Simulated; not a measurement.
Results of a calculation; reference values are marked as such.
Species: Sb XLIX. Configuration: 1s1.75 2s1 3d0.25 (fractional occupations, a model configuration). Level of theory: non-relativistic Kohn-Sham, PBE, spin-unpolarised, spherical densities, point nucleus; relativity is left out, which matters for an element this heavy; without spin polarisation the odd electron is poorly described (a radial shooting solver on a logarithmic mesh with Libxc functionals).

Local quantities along the radius. ELF = 1/(1 + alpha^2) is the electron localisation function; alpha = (tau - tau_W)/tau_unif compares the Pauli kinetic energy density with that of the uniform gas.

| r (bohr) | ELF | alpha |
|---|---|---|
| 0.0009808 | 1.000 | 2.500e-06 |
| 0.001088 | 1.000 | 3.117e-06 |
| 0.001217 | 1.000 | 3.961e-06 |
| 0.001351 | 1.000 | 4.955e-06 |
| 0.001511 | 1.000 | 6.319e-06 |
| 0.001676 | 1.000 | 7.935e-06 |
| 0.001875 | 1.000 | 0.00001017 |
| 0.002081 | 1.000 | 0.00001283 |
| 0.002327 | 1.000 | 0.00001653 |
| 0.002582 | 1.000 | 0.00002098 |
| 0.002888 | 1.000 | 0.00002723 |
| 0.003205 | 1.000 | 0.00003483 |
| 0.003585 | 1.000 | 0.00004561 |
| 0.003977 | 1.000 | 0.00005887 |
| 0.004413 | 1.000 | 0.00007638 |
| 0.004936 | 1.000 | 0.0001018 |
| 0.005477 | 1.000 | 0.0001337 |
| 0.006127 | 1.000 | 0.0001810 |
| 0.006798 | 1.000 | 0.0002416 |
| 0.007604 | 1.000 | 0.0003333 |
| 0.008437 | 1.000 | 0.0004540 |
| 0.009437 | 1.000 | 0.0006414 |
| 0.01047 | 1.000 | 0.0008957 |
| 0.01171 | 1.000 | 0.001304 |
| 0.013 | 1.000 | 0.001880 |
| 0.01454 | 1.000 | 0.002842 |
| 0.01613 | 1.000 | 0.004261 |
| 0.0179 | 1.000 | 0.006534 |
| 0.02002 | 1.000 | 0.01065 |
| 0.02221 | 1.000 | 0.01727 |
| 0.02484 | 0.999 | 0.03010 |
| 0.02757 | 0.997 | 0.05230 |
| 0.03083 | 0.990 | 0.09895 |
| 0.03421 | 0.966 | 0.1864 |
| 0.03827 | 0.871 | 0.3842 |
| 0.04246 | 0.626 | 0.7729 |
| 0.0475 | 0.272 | 1.634 |
| 0.0527 | 0.096 | 3.062 |
| 0.05848 | 0.041 | 4.846 |
| 0.06541 | 0.029 | 5.758 |
| 0.07258 | 0.043 | 4.734 |
| 0.08118 | 0.111 | 2.830 |
| 0.09007 | 0.292 | 1.557 |
| 0.1007 | 0.555 | 0.8949 |
| 0.1118 | 0.672 | 0.6990 |
| 0.125 | 0.636 | 0.7568 |
| 0.1387 | 0.490 | 1.020 |
| 0.1552 | 0.282 | 1.597 |
| 0.1722 | 0.133 | 2.557 |
| 0.1926 | 0.052 | 4.281 |
| 0.2137 | 0.022 | 6.684 |
| 0.2371 | 0.010 | 9.791 |
| 0.2652 | 0.005 | 13.62 |
| 0.2943 | 0.003 | 17.61 |
| 0.3292 | 0.002 | 23.16 |
| 0.3653 | 0.001 | 31.24 |
| 0.4086 | 0.000 | 46.94 |
| 0.4533 | 0.000 | 75.65 |
| 0.5071 | 0.000 | 142.9 |
| 0.5626 | 0.000 | 292.3 |
| 0.6293 | 0.000 | 733.5 |
| 0.6983 | 0.000 | 2009 |

On this mesh the ELF has minima near r = 0.065 bohr, which separate the shells, and maxima near 0.11 (0.67).

Run time: the calculation behind this took 0.05 s of wall time on one thread (processor not recorded).
